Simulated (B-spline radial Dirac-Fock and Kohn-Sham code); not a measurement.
**f′ and f″ of Db, 6.4039 keV to 71.91 keV**

The computed values come from a radial finite-basis atomic code: the dispersion relation over Dirac-Hartree-Slater subshell photoionisation cross sections, with the Kissel-Pratt high-energy constant (isolated atom, no bound-bound lines or fine structure). The forward scattering factor is f₀ + f′ + i f″.

Edges near this range: L1 31950.9 eV, L2 31069.1 eV, L3 23430.0 eV, M1 8426.1 eV, M2 7997.2 eV, M3 6172.8 eV, M4 5489.2 eV, M5 5152.1 eV.

| hν (eV) | λ (Å) | f′ (e) | f″ (e) |
| --- | --- | --- | --- |
| 6403.9 | 1.936 | -15.962 | 28.590 |
| 6815 | 1.819 | -12.389 | 26.007 |
| 6930.3 | 1.789 | -11.732 | 25.341 |
| 8047.8 | 1.541 | -9.283 | 21.192 |
| 9251.7 | 1.340 | -6.198 | 17.957 |
| 10430 | 1.189 | -5.072 | 15.028 |
| 12000 | 1.033 | -4.543 | 12.175 |
| 12460 | 0.9951 | -4.493 | 11.503 |
| 15000 | 0.8266 | -4.640 | 8.682 |
| 15160 | 0.8178 | -4.665 | 8.543 |
| 17479.3 | 0.7093 | -5.178 | 6.871 |
| 22162.9 | 0.5594 | ? | ? |
| 24209.8 | 0.5121 | -8.210 | 9.376 |
| 27670 | 0.4481 | -5.753 | 7.500 |
| 30000 | 0.4133 | -6.282 | 6.539 |
| 40000 | 0.3100 | -2.565 | 7.073 |
| 41220 | 0.3008 | -2.392 | 6.759 |
| 44500 | 0.2786 | -2.066 | 6.013 |
| 66760 | 0.1857 | -1.680 | 3.185 |
| 71910 | 0.1724 | -1.721 | 2.829 |

Question: What are f′ and f″ at Ag Kα (22162.9 eV)?

Answer: f′ = -7.750 and f″ = 4.753 electrons. By the optical theorem f″ corresponds to a photoabsorption cross section 2 rₑ λ f″ = 15000 b.
